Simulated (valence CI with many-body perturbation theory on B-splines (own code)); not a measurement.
# Energy levels of Mt78+

Computed by valence CI with perturbative core correlation (CI+MBPT): three valence electrons over a frozen Dirac-Fock core [Ar] 3d10, a basis of 11 s, 11 p, 10 d, 8 f, 5 g, 2 h functions for each j, with the one-electron correlation potential Σ1 (screened to all orders), the two-electron term Σ2, the three-electron term Σ3, Breit, model QED; selected single and double excitations, second order for the rest, scaled by the run's own slope (own B-spline code, finite nucleus).

The last digits are not significant, and no measured levels were compared; by estimate large intervals hold to a few tenths of a per cent, small ones and those within an open d or f shell to about a per cent.

Levels 1 to 45 of 175, with energies above the lowest level, (4s^2 4p1/2) J=1/2. "Leading %" is the weight of the configuration and term that name the level; weights of strongly mixed levels are sums over their largest components and can fall short, so below about 35 % the name and the second component can differ from the true leading terms, or belong to a minority configuration. In the jj column 3d3/2^4 stands for four electrons in 3d with j = 3/2. Lifetimes count E1, E2, E3, M1 and M2 decay at the calculated energies, and are blank where another channel may lead or the interval is too uncertain; long ones can be off by a factor of two.

| No. | Configuration | Term | J | E (Ry) | Leading % | Lifetime | Second component | Leading jj |
| --- | --- | --- | --- | --- | --- | --- | --- | --- |
| 1 | 4s2 4p | 2P° | 1/2 | 0.00 | 100 |  |  | 4s^2 4p1/2 (100 %) |
| 2 | 4s 4p2 | 4P | 1/2 | 14.86 | 47 | 8.62 ps | 32 % 4s 4p2 2S | 4s 4p1/2^2 (100 %) |
| 3 | 4s2 4p | 2P° | 3/2 | 60.33 | 100 | 141 ps |  | 4s^2 4p3/2 (100 %) |
| 4 | 4s 4p2 | 4P | 3/2 | 73.30 | 87 | 3.36 ps | 10 % 4s 4p2 2D | 4s 4p1/2 4p3/2 (100 %) |
| 5 | 4s 4p2 | 2D | 5/2 | 74.45 | 65 | 19.7 ps | 35 % 4s 4p2 4P | 4s 4p1/2 4p3/2 (99 %) |
| 6 | 4s 4p2 | 2D | 3/2 | 75.85 | 54 | 66.9 fs | 38 % 4s 4p2 2P | 4s 4p1/2 4p3/2 (95 %) |
| 7 | 4s 4p2 | 2P | 1/2 | 76.08 | 68 | 38.5 fs | 32 % 4s 4p2 4P | 4s 4p1/2 4p3/2 (100 %) |
| 8 | 4s2 4d | 2D | 3/2 | 82.11 | 95 | 30.0 fs |  | 4s^2 4d3/2 (95 %) |
| 9 | 4p3 | 2P° | 3/2 | 90.64 | 46 | 97.1 fs | 26 % 4p3 2D° | 4p1/2^2 4p3/2 (94 %) |
| 10 | 4s2 4d | 2D | 5/2 | 92.99 | 99 | 493 fs |  | 4s^2 4d5/2 (99 %) |
| 11 | 4s 4p 4d | 4F° | 3/2 | 93.96 | 75 | 924 fs | 19 % 4s 4p 4d 2D° | 4s 4p1/2 4d3/2 (98 %) |
| 12 | 4s 4p 4d | 4F° | 5/2 | 95.09 | 38 | 7.63 ps | 36 % 4s 4p 4d 2F° | 4s 4p1/2 4d3/2 (99 %) |
| 13 | 4s 4p 4d | 4D° | 1/2 | 96.74 | 52 | 32.9 fs | 42 % 4s 4p 4d 2P° | 4s 4p1/2 4d3/2 (100 %) |
| 14 | 4s 4p 4d | 2P° | 3/2 | 97.10 | 32 | 26.5 fs | 27 % 4s 4p 4d 4D° | 4s 4p1/2 4d3/2 (96 %) |
| 15 | 4s 4p 4d | 4P° | 5/2 | 106.09 | 38 | 511 fs | 32 % 4s 4p 4d 4D° | 4s 4p1/2 4d5/2 (100 %) |
| 16 | 4s 4p 4d | 2F° | 7/2 | 107.02 | 41 | 583 fs | 36 % 4s 4p 4d 4F° | 4s 4p1/2 4d5/2 (99 %) |
| 17 | 4s 4p 4d | 2F° | 5/2 | 107.74 | 50 | 530 fs | 24 % 4s 4p 4d 2D° | 4s 4p1/2 4d5/2 (99 %) |
| 18 | 4s 4p 4d | 2P° | 3/2 | 107.92 | 40 | 340 fs | 31 % 4s 4p 4d 2D° | 4s 4p1/2 4d5/2 (98 %) |
| 19 | 4p2 4d | 2D | 3/2 | 110.91 | 43 | 2.50 ps | 32 % 4p2 4d 4F | 4p1/2^2 4d3/2 (99 %) |
| 20 | 4s2 4f | 2F° | 5/2 | 114.72 | 99 | 782 fs |  | 4s^2 4f5/2 (99 %) |
| 21 | 4s2 4f | 2F° | 7/2 | 118.34 | 99 | 1.40 ps |  | 4s^2 4f7/2 (99 %) |
| 22 | 4p2 4d | 2D | 5/2 | 122.88 | 36 | 522 fs | 18 % 4p2 4d 4D | 4p1/2^2 4d5/2 (97 %) |
| 23 | 4s 4p 4f | 4G | 5/2 | 127.64 | 67 | 681 fs | 12 % 4s 4p 4f 4F | 4s 4p1/2 4f5/2 (99 %) |
| 24 | 4s 4p 4f | 4G | 7/2 | 128.62 | 37 | 741 fs | 36 % 4s 4p 4f 2G | 4s 4p1/2 4f5/2 (99 %) |
| 25 | 4s 4p 4f | 2D | 5/2 | 129.19 | 30 | 719 fs | 25 % 4s 4p 4f 2F | 4s 4p1/2 4f5/2 (98 %) |
| 26 | 4s 4p 4f | 4F | 3/2 | 129.24 | 47 | 581 fs | 41 % 4s 4p 4f 2D | 4s 4p1/2 4f5/2 (99 %) |
| 27 | 4s 4p 4f | 4D | 7/2 | 131.50 | 39 | 1.53 ps | 27 % 4s 4p 4f 4F | 4s 4p1/2 4f7/2 (100 %) |
| 28 | 4s 4p 4f | 2G | 9/2 | 132.49 | 42 | 1.65 ps | 32 % 4s 4p 4f 4G | 4s 4p1/2 4f7/2 (100 %) |
| 29 | 4s 4p 4f | 2G | 7/2 | 132.80 | 44 | 1.41 ps | 27 % 4s 4p 4f 2F | 4s 4p1/2 4f7/2 (99 %) |
| 30 | 4s 4p 4f | 2D | 5/2 | 133.00 | 42 | 1.08 ps | 29 % 4s 4p 4f 2F | 4s 4p1/2 4f7/2 (97 %) |
| 31 | 4s 4p2 | 4P | 5/2 | 134.26 | 64 | 156 fs | 35 % 4s 4p2 2D | 4s 4p3/2^2 (99 %) |
| 32 | 4s 4p2 | 2S | 1/2 | 136.34 | 67 | 53.7 fs | 21 % 4s 4p2 4P | 4s 4p3/2^2 (100 %) |
| 33 | 4s 4p2 | 2P | 3/2 | 136.73 | 57 | 26.1 fs | 32 % 4s 4p2 2D | 4s 4p3/2^2 (99 %) |
| 34 | 4p2 4f | 2F° | 5/2 | 144.38 | 42 | 554 fs | 29 % 4p2 4f 4G° | 4p1/2^2 4f5/2 (99 %) |
| 35 | 4p2 4f | 2F° | 7/2 | 148.27 | 38 | 1.13 ps | 17 % 4p2 4f 4F° | 4p1/2^2 4f7/2 (100 %) |
| 36 | 4p3 | 4S° | 3/2 | 150.35 | 54 | 29.0 fs | 44 % 4p3 2D° | 4p1/2 4p3/2^2 (98 %) |
| 37 | 4p3 | 2D° | 5/2 | 150.53 | 91 | 42.4 fs |  | 4p1/2 4p3/2^2 (91 %) |
| 38 | 4p3 | 2P° | 1/2 | 151.56 | 95 | 35.6 fs |  | 4p1/2 4p3/2^2 (95 %) |
| 39 | 4s 4p 4d | 4D° | 3/2 | 155.40 | 45 | 40.0 fs | 33 % 4s 4p 4d 4P° | 4s 4p3/2 4d3/2 (100 %) |
| 40 | 4s 4p 4d | 4P° | 1/2 | 155.43 | 82 | 45.2 fs | 16 % 4s 4p 4d 4D° | 4s 4p3/2 4d3/2 (99 %) |
| 41 | 4s 4p 4d | 4D° | 5/2 | 155.50 | 42 | 34.0 fs | 25 % 4s 4p 4d 4F° | 4s 4p3/2 4d3/2 (95 %) |
| 42 | 4s 4p 4d | 2F° | 7/2 | 155.99 | 45 | 44.8 fs | 42 % 4s 4p 4d 4F° | 4s 4p3/2 4d3/2 (98 %) |
| 43 | 4s 4p 4d | 2D° | 3/2 | 157.53 | 59 | 20.7 fs | 17 % 4s 4p 4d 4P° | 4s 4p3/2 4d3/2 (97 %) |
| 44 | 4s 4p 4d | 2F° | 5/2 | 157.99 | 64 | 18.3 fs | 16 % 4s 4p 4d 2D° | 4s 4p3/2 4d3/2 (97 %) |
| 45 | 4s 4p 4d | 2P° | 1/2 | 158.21 | 69 | 18.0 fs | 23 % 4s 4p 4d 4D° | 4s 4p3/2 4d3/2 (95 %) |

The ionisation energy to 4s2 1S_0 of the next ion comes out as 7149.6 eV (NIST: 7150 ± 120 eV (theoretical)). All 175 levels together are meant to be complete up to 224.75 Ry.

The run behind this took 2.1 min of wall time on one thread of Intel Xeon Platinum 8259CL (Skylake/Cascade Lake). The host was shared with other jobs, which can slow a run.
